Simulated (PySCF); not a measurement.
Compound: C₄H₇NO₂Si.
Geometry (GFN2-xTB, Å), atoms numbered from 1 in this order:
```xyz
15
C4H7NO2Si angstrom
C     -3.267    0.167    0.054
O     -1.948    0.352    0.475
Si    -0.687   -0.611    0.231
C      0.677   -0.256   -1.027
C      1.423    0.048    0.050
C      2.801    0.418    0.252
N      3.592    0.520   -0.729
O      0.591   -0.048    1.162
H     -3.600   -0.853    0.254
H     -3.893    0.869    0.604
H     -3.356    0.361   -1.017
H     -0.935   -2.022    0.476
H      0.992   -0.315   -2.048
H      3.064    0.590    1.304
H      4.543    0.788   -0.487
```

NICS = −σ at a ghost point: NICS(0) at the centroid of the ring atoms, NICS(1) 1 Å to either side along the normal of their mean plane, zz for the tensor component along that normal. Level: GIAO PBE0/pcSseg-1 (PySCF, non-relativistic, gas phase) on the GFN2-xTB geometry, one conformer.

Ring bond lengths (Å), with Mayer bond orders in brackets: Si3–C4 1.889 (0.90), C4–C5 1.345 (1.60), C5–O8 1.392 (0.90), O8–Si3 1.678 (0.92).

Question: What do the NICS probes read (ppm)?

Answer: 
```json
{"ring": "Si3–C4–C5–O8", "type": "4-membered ring with O and Si; formal bonds 1 double, 3 single", "NICS(0)": "-2.5", "NICS(1), two faces": "-0.5 / -1.7", "NICS(1)zz, two faces": "4.1 / 2.5", "rms pucker (Å)": "0.02", "centre to ring atoms, mean (Å)": "1.11"}
```

Question: What do they say, and how far can they be read as aromaticity?

Answer: 
- Si3–C4–C5–O8: mean NICS(1)zz 3.3 ppm, deshielded. Si3 has four or more neighbours, and the NICS criterion for π rings isn't applied.

Question: At the first NICS(1) probe listed for ring Si3–C4–C5–O8, 1 Å off the ring, what do the in-plane components average?

Answer: The isotropic value is a third of the trace: (3 × -0.5 − (4.1))/2 = -2.8 ppm.

Question: List the ring angles and the Hirshfeld charges of the ring atoms.

Answer: 
- Si3–C4–C5–O8: Si3 75.9° (+0.470 e), C4 84.8° (-0.188 e), C5 107.0° (+0.069 e), O8 92.0° (-0.247 e); sum 359.8° against 360° for a flat convex ring.

Question: What are the shieldings of the ring atoms and their hydrogens in the same run (means over atoms taken as equivalent)?

Answer: 
```csv
atoms,environment,σ isotropic (ppm)
Si3,oxygen-bound silicon,368.0
C4,alkene CH carbon,70.2
C5,vinylic carbon bearing oxygen,10.6
O8,silyl ether oxygen,180.9
H12,Si–H hydrogen,26.43
H13,vinylic hydrogen,25.70
```

Run time: the PBE0/pcSseg-1 NMR shielding run behind this (15 atoms in its input) took 50 s on one thread of Arm Neoverse N1, with a peak memory of 0.8 GiB. The machine was shared with other jobs.
